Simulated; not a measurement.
Reactions of ClGaH4N2 (`[NH2][Ga]([NH2])[Cl]`).

Gas-phase electronic energies from the program, PBE0-D4/def2-TZVP geometries. CBS: MP2 limit from def2 TZ/QZ plus the TZ coupled-cluster correction, frozen cores. This one scheme is used for every species, atoms too. Open shells (•) are unrestricted, without spin–orbit coupling. Spin–orbit coupling would lower the free atoms: a little for Cl; clearly for Ga. For Br, Ga outer-core shells are correlated without core-valence functions, so the limit isn't a true one: a few kJ/mol of doubt a bond, and 10 to 20 or more in all where bonds break to atoms. Scalar relativity is left out up to krypton. One conformer a species, not always the lowest.

(1) Order these by ΔE at CCSD(T)/CBS, lowest first. (An estimate is asked.)
A. `[NH2][Ga]([NH2])[Cl]` + H₂O → `[NH2][Ga]([NH2])[OH]` + HCl
B. `[NH2][Ga]([NH2])[Cl]` + CH₃OH → `C[O][Ga]([NH2])[Cl]` + NH₃
C. `[NH2][Ga]([NH2])[Cl]` + `C[O][Ga]([NH2])[NH2]` → `C[O][Ga]([NH2])[Cl]` + `[NH2][Ga]([NH2])[NH2]`
D. `[NH2][Ga]([NH2])[Cl]` + `CS[SiH](F)Cl` → `[NH2][GaH][NH2]` + `CS[Si](F)(Cl)Cl`
E. `[NH2][Ga]([NH2])[Cl]` + `CCC(C)Cl` → `[NH2][Ga]([Cl])[Cl]` + `CCC(C)N`
F. `[NH2][Ga]([NH2])[Cl]` + H–F → `[NH2][Ga]([F])[Cl]` + NH₃
G. `[NH2][Ga]([NH2])[Cl]` + `CO[Si]Br` → `C[O][Ga]([NH2])[NH2]` + `Cl[Si]Br`
H. `[NH2][Ga]([NH2])[Cl]` → Cl• + Ga• + 4 H• + 2 N•

Largest T1 diagnostic: 0.013, for Ga•.

Results:

(1) E (-0.56 eV), F (-0.40 eV), B (-0.17 eV), C (+0.04 eV), D (+0.24 eV), A (+0.73 eV), G (+1.01 eV), H (+26.62 eV).

Wall times of runs on species here (2 to 16 atoms): PBE0-D4/def2-TZVP relaxation (19 runs), 0.65 s to 9 min each on 2 to 4 threads, plus one NVIDIA H100 GPU for one of the runs; PBE0-D4/def2-TZVP vibrational analysis (18 runs), 0.8 s to 8.5 min each on 2 to 4 threads. They ran on various AMD EPYC, Arm Neoverse and Intel Xeon processors (where recorded). Some hosts and some GPUs were shared, and the program was a development build.
